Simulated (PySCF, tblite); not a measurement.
Isomers of [C7H8N2]+ (charge +1 and doublet state). Method: GFN2-xTB as coded in tblite; computed harmonic values from a numerical Hessian at the method's own geometry, unscaled. Errors from tens to a few hundred cm⁻¹ against measured bands are possible. One conformer each. Open shells enter through the occupations alone, without spin polarisation, and single modes of such species can be off by tens of per cent.

Electronic energies: B3LYP/pcH-1 single points on the GFN2-xTB geometries (PySCF, gas phase).

```csv
SMILES,"electronic energy, lowest = 0 (kcal/mol)"
CC[C@@H](C#N)[CH+][CH]C#N,89.2
C=Nc1cccc([NH2+])c1,0.0
C[C+]=[C][C@@H](C#N)/C=N/C,91.5
```

Question: How do GFN2-xTB zero-point energies change the relative energies?

Answer: 
```
                    SMILES  ZPE (kcal/mol)  of it from modes above 1550 cm⁻¹  electronic (kcal/mol)  with ZPE, lowest = 0 (kcal/mol)  lowest mode (cm⁻¹)  rings
       C=Nc1cccc([NH2+])c1            82.4                              38.9                    0.0                              0.0                  89      1
 CC[C@@H](C#N)[CH+][CH]C#N            80.0                              40.8                   89.2                             86.8                  24      0
C[C+]=[C][C@@H](C#N)/C=N/C            79.0                              43.1                   91.5                             88.1                  28      0
```

The zero-point energies span 3.4 kcal/mol, from `C[C+]=[C][C@@H](C#N)/C=N/C` to `C=Nc1cccc([NH2+])c1`. The order is unchanged.

Question: And how do the electronic energies of GFN2-xTB itself compare?

Answer: `C=Nc1cccc([NH2+])c1` 0.0; `CC[C@@H](C#N)[CH+][CH]C#N` 88.7; `C[C+]=[C][C@@H](C#N)/C=N/C` 77.6 kcal/mol, lowest = 0. Against the energies above, taken from the same isomer `C=Nc1cccc([NH2+])c1`, the largest difference is 13.9 kcal/mol.

Wall time of the runs with 17 atoms in the input: PySCF (3 runs), 90 s to 3.3 min each. They ran on one thread of various AMD EPYC, Arm Neoverse and Intel Xeon processors. Each time covers all that its run computed. The hosts were shared, so the times are rough.
